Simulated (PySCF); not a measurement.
Compound: [Nb(NH3)(CO)5]-, C₅H₃NNbO₅ (charge -1 and singlet state).
Geometry (PBE0-D3(BJ)/def2-SVP, Å), atoms numbered from 1 in this order:
```xyz
15
C5H3NNbO5 angstrom
Nb    -0.0034   -0.0095   -0.1840
N     -0.0185   -0.0304    2.2418
H     -0.7674   -0.6284    2.5815
H     -0.1601    0.9002    2.6251
H      0.8601   -0.3913    2.6037
C      0.0007   -0.0203   -2.2219
O      0.0014   -0.0295   -3.3902
C      2.1021    0.0072   -0.2857
O      3.2560    0.0260   -0.4310
C     -2.1087    0.0130   -0.2942
O     -3.2625    0.0344   -0.4402
C      0.0116    2.0931   -0.3196
O      0.0277    3.2440   -0.4881
C     -0.0044   -2.1145   -0.3043
O     -0.0064   -3.2656   -0.4727
```

Computed at PBE0/pcSseg-1 (def2-TZVP on Nb) (PySCF, non-relativistic but for the core potentials past Kr), with Q(14N) = 0.02044 b, Q(17O) = −0.0256 b: N2, 14N (I = 1): χzz = -3.783 MHz, η = 0.005; O7, 17O (I = 5/2): χzz = -0.391 MHz, η = 0.027; O9, 17O (I = 5/2): χzz = -0.570 MHz, η = 0.721; O11, 17O (I = 5/2): χzz = -0.567 MHz, η = 0.743; O13, 17O (I = 5/2): χzz = -0.594 MHz, η = 0.631.

Problem. Where would the pure quadrupole (NQR) lines of 14N at N2 fall for the rigid, isolated species?

Solution. From ν± = (3/4)|χ|(1 ± η/3) and ν0 = |χ|η/2: ν+ 2.843 MHz, ν− 2.832 MHz, ν0 0.010 MHz (nitrogen bonded to Nb and 3 H).

Problem. Find the zero-field quadrupole resonance frequencies of 17O at O7.

Solution. From the eigenvalues of H = χ/[4I(2I − 1)] × [3Iz² − I(I + 1) + η(Ix² − Iy²)], steps between neighbouring levels, labelled as for η = 0: ±1/2↔±3/2 0.059 MHz, ±3/2↔±5/2 0.117 MHz (oxygen bonded to C).

Problem. Where would the pure quadrupole (NQR) lines of 17O at O9 fall for the rigid, isolated species?

Solution. From the eigenvalues of H = χ/[4I(2I − 1)] × [3Iz² − I(I + 1) + η(Ix² − Iy²)], steps between neighbouring levels, labelled as for η = 0: ±1/2↔±3/2 0.124 MHz, ±3/2↔±5/2 0.158 MHz (oxygen bonded to C).

Problem. Find the zero-field quadrupole resonance frequencies of 17O at O11.

Solution. From the eigenvalues of H = χ/[4I(2I − 1)] × [3Iz² − I(I + 1) + η(Ix² − Iy²)], steps between neighbouring levels, labelled as for η = 0: ±1/2↔±3/2 0.126 MHz, ±3/2↔±5/2 0.156 MHz (oxygen bonded to C).

Problem. Where would the pure quadrupole (NQR) lines of 17O at O13 fall for the rigid, isolated species?

Solution. From the eigenvalues of H = χ/[4I(2I − 1)] × [3Iz² − I(I + 1) + η(Ix² − Iy²)], steps between neighbouring levels, labelled as for η = 0: ±1/2↔±3/2 0.121 MHz, ±3/2↔±5/2 0.167 MHz (oxygen bonded to C).

In a crystal, neighbours and librations shift these lines. Atoms past krypton carry effective core potentials; spin–orbit coupling is left out. The pcSseg-1 basis has no diffuse functions, a weakness for an anion. These gradients aren't converged with respect to the basis.

Timing: the PBE0/pcSseg-1 Nb:def2-TZVP NMR shielding run behind this (15 atoms in its input) took 92 s of wall time on one thread of AMD EPYC 7R43, with a peak memory of 1.4 GiB. The host was shared, so the time is rough.
